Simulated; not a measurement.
Numerical settings for the radium ion Ra2+, [Rn]. All-electron calculation, scalar-relativistic Kohn-Sham, BLYP, spin-polarised, spherical densities, finite nucleus; Fermi nuclear charge, rms radius 5.7211 fm. Program: a radial shooting solver on a logarithmic mesh with Libxc functionals. The defaults (mesh step 0.008 in ln r, mesh end at 40 bohr or more with all orbitals vanishing there, Anderson mixing 0.5 over 9 steps, residual threshold near 1e-9 with the energy settled to 1e-9 hartree or 1e-11 of itself, here a cap of 61 iterations) give E = -24963.555 hartree and 6p at -28.455 eV in 15 iterations. Run on one thread of a shared host, so times are rough (Arm Neoverse N1): 0.4 s of CPU time, 0.4 s wall, 15 iterations on 2299 mesh points. One setting is changed at a time: mesh step in ln r 0.05; mesh step in ln r 0.005; mesh step in ln r 0.003; mesh end (bohr) 1; mesh end (bohr) 20; residual threshold 1e-13; residual threshold 0.1; mixing 2.5; linear mixing, mixing 0.5; linear mixing, mixing 0.8; mixing history 2; iteration cap 8. Which runs fail to converge, and which converge to a wrong energy?

Answer. Not converged within the cap: mesh end (bohr) 1; iteration cap 8. No run marked as converged misses the energy by more than 1 mhartree.
